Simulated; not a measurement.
```yaml
crystal:
  periodic: [false, false, false]
  atoms:
    - {symbol: In, position_ang: [-0.078314, -0.332471, 2.049324]}
    - {symbol: Cl, position_ang: [-1.203429, -2.571491, 1.317642]}
    - {symbol: Cl, position_ang: [-0.045323, 0.332693, 4.313307]}
    - {symbol: N, position_ang: [-1.511578, 0.958970, 0.767576]}
    - {symbol: C, position_ang: [-3.043164, 0.671523, 0.934265]}
    - {symbol: In, position_ang: [-0.928644, 1.411583, -1.234209]}
    - {symbol: Cl, position_ang: [-2.915572, 1.316075, -2.590780]}
    - {symbol: Cl, position_ang: [0.782486, 2.998411, -1.019345]}
    - {symbol: N, position_ang: [0.402609, -0.631264, -1.929928]}
    - {symbol: C, position_ang: [-0.809562, -1.693652, -2.241721]}
    - {symbol: In, position_ang: [2.033839, -1.122860, -0.898989]}
    - {symbol: Cl, position_ang: [2.220286, -3.380453, -0.873122]}
    - {symbol: Cl, position_ang: [3.756553, 0.087283, -1.848136]}
    - {symbol: N, position_ang: [1.869738, -0.364574, 1.242864]}
    - {symbol: C, position_ang: [2.478041, 0.766093, 1.509553]}
    - {symbol: H, position_ang: [-1.350965, 1.933367, 1.175367]}
    - {symbol: H, position_ang: [-3.245704, 0.915399, 2.390837]}
    - {symbol: H, position_ang: [-3.147453, -0.304710, 0.782906]}
    - {symbol: H, position_ang: [-3.712333, 1.233148, 0.303026]}
    - {symbol: H, position_ang: [0.549389, -0.290587, -2.857633]}
    - {symbol: H, position_ang: [-0.081636, -2.382567, -2.721104]}
    - {symbol: H, position_ang: [-1.546852, -1.460513, -2.928546]}
    - {symbol: H, position_ang: [-1.173187, -1.920929, -1.277819]}
    - {symbol: H, position_ang: [2.296019, -0.962640, 1.540545]}
    - {symbol: H, position_ang: [2.099570, 1.927998, 0.904778]}
    - {symbol: H, position_ang: [3.613763, 0.901926, 1.276479]}
    - {symbol: H, position_ang: [2.527440, 1.229608, 2.709037]}
basis:
  gaussian: {orbitals: def2-SVPD, fitting: {mean_field: def2-universal-jkfit}}
magnetization: {spin_polarized: true, initial_magnetization: 2}
hamiltonian: {xc: {name: wB97M-V}}
scf: {omitted_lower_state_checks: [starts]}
relax: {f_tol: 0.0001, max_steps: 1}
```

```sh
$ dft run in.yaml --threads 2 --pin off --events-out ev --progress --plain --max-ram 22528MiB --backend cuda --devices 0, --max-vram 18GiB
```

It prints (some lines left out):

```
Functional definition: wB97M-V
2094 factors; integrals over basis functions are off by at most 3.7e-1 eV
2094 factors; integrals over basis functions are off by at most 5.2e-5 eV
mean field evaluation 1: about -98383.7524 eV, gradient 4.8e1 eV
mean field evaluation 2: about -98384.6616 eV, gradient 4.9e1 eV
mean field evaluation 4: about -98395.0909 eV, gradient 3.2e0 eV
mean field evaluation 8: about -98395.2436 eV, gradient 5.6e-1 eV
mean field evaluation 16: about -98395.4483 eV, gradient 2.2e-2 eV
mean field -98395.44832119 eV, -3615.9660309735 hartree, gradient 9.8e-7 eV, S^2 2.011018; 0 other end points of the search recorded, 0 dependent functions left out
reference -98395.44842303 eV, -3615.9660347161 hartree; 109, 107 occupied and 365, 367 virtual orbitals, 2094 factors
relax step   1: F+E_penalty+E_count = -98395.44832119 eV  Δ(F+E_penalty+E_count) = +0.000e0 eV  max|allowed force component| = 1.698e1 eV/Å  Δτ_max = 0.0000 Å  (164 SCF iters, accepted)
Error: geometry relaxation did not converge after 1 steps: max|allowed force component| = 1.70e1 eV/Å (threshold 1.0e-4). Raise `relax.max_steps` over both its present limit and 1, loosen `relax.f_tol`, or start from a geometry closer to equilibrium. Where this run's directory can be resumed (`checkpoint.write`), a resume goes on for up to `relax.max_steps` more
```

In this input the relaxation is allowed too few steps for its threshold. The SCF steps converged, but the relaxation ran out of steps.

Timing: the calculation behind this (27 atoms in its input) lasted 40 s of wall time on one NVIDIA H100 GPU, with 2 threads of AMD EPYC 7R13. The host and GPU were shared, and the program was a development build.
